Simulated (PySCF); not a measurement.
All of these have the formula C8H7N. Method: TDDFT CAM-B3LYP/def2-SVPD, vertical, gas phase, core orbitals frozen in the response in PySCF 2.14.0, density-fitted response routines. Geometries: PBE0-D3(BJ)/def2-SVP; one conformer of each isolated species. Triplets are in the Tamm–Dancoff approximation.

A. `C#C/C(C=C)=C(/C)C#N`
B. `Cc1ccc(C#N)cc1`
C. `N#CC1=CC=CC12CC2`
D. `C1=CC=C2NC=CC2=C1`

Lowest singlet levels (six at most, fewer where fewer were computed) with oscillator strengths:

1. 5.02 eV (f 0.032); 5.07 eV (f 0.109); 5.83 eV (f 0.003); 6.33 eV (f 0.574); 6.33 eV (f 0.007); 6.48 eV (f 0.002); T1 3.51 eV
2. 4.50 eV (f 0.167); 5.81 eV (f 0.187); 6.21 eV (f 0.000); 6.35 eV (f 0.000); 6.68 eV (f 0.006); 6.91 eV (f 0.003)
3. 4.53 eV (f 0.498); 4.92 eV (f 0.000); 5.49 eV (f 0.179); 5.93 eV (f 0.000); 6.05 eV (f 0.000); 6.31 eV (f 0.045); T1 2.39 eV
4. 5.19 eV (f 0.001); 5.56 eV (f 0.295); 6.60 eV (f 0.358); 6.70 eV (f 0.000); 6.81 eV (f 0.660); 7.05 eV (f 0.000); T1 3.70 eV

Question: Which spectrum belongs to which structure?

Answer: 1 = D, 2 = C, 3 = A, 4 = B.
- A: S1 at 4.53 eV, HOMO→LUMO (95%); Löwdin shares by element: HOMO carbon 47% or more, nitrogen 10% (atoms not listed hold the other 43%); LUMO carbon 51% or more, nitrogen 10% (atoms not listed hold the other 39%); HOMO -8.21 and LUMO -1.43 eV; point group Cs, 3 of its 6 listed states under f = 0.0005.
- B: S1 at 5.19 eV, HOMO-1→LUMO (51%), HOMO→LUMO+1 (47%); Löwdin shares by element: HOMO carbon 46% or more, nitrogen 12% (atoms not listed hold the other 41%); LUMO carbon 45% or more, nitrogen 11% (atoms not listed hold the other 44%); HOMO -8.69 and LUMO -0.47 eV; point group Cs, 2 of its 6 listed states under f = 0.0005.
- C: S1 at 4.50 eV, HOMO→LUMO (97%); Löwdin shares by element: HOMO carbon 72% or more (atoms not listed hold the other 28%); LUMO carbon 60% or more (atoms not listed hold the other 40%); HOMO -8.08 and LUMO -0.80 eV; point group Cs, 2 of its 6 listed states under f = 0.0005.
- D: S1 at 5.02 eV, HOMO-1→LUMO (57%), HOMO→LUMO+2 (20%), HOMO→LUMO (19%); Löwdin shares by element: HOMO carbon 57% or more (atoms not listed hold the other 43%); LUMO carbon 61% or more (atoms not listed hold the other 39%); HOMO -7.15 and LUMO 0.62 eV; point group Cs.
A and C have S1 within 0.03 eV of each other; their strongest listed levels stand at 4.53 eV (f 0.498) and 5.81 eV (f 0.187).

Time and hardware: 4 timed runs behind this (TDDFT CAM-B3LYP/def2-SVPD; inputs of 16 atoms) needed 90 s to 3.3 min of wall time each, on one thread (processor not recorded).
